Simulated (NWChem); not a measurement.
```tsv
	SMILES	formula	geometry optimised at
A	C=C=C[C@H](F)Cl	C4H4ClF	B3LYP/6-31G* (spherical d)
B	[OH][Al]([OH])[Cl]	AlH2O2Cl	PBE0/def2-SVP
C	Oc1ccoc1	C4H4O2	PBE0/def2-SVP
D	C[SiH2][SiH2]O	CH8OSi2	B3LYP/6-31G* (spherical d)
```

Question: Rank by dipole moment, lowest first, as NWChem gives it at BLYP/6-31G*. Flexible species stand in one conformer each, which need not be the lowest.

Answer: D (1.29 D), C (1.93 D), B (2.19 D), A (2.65 D)
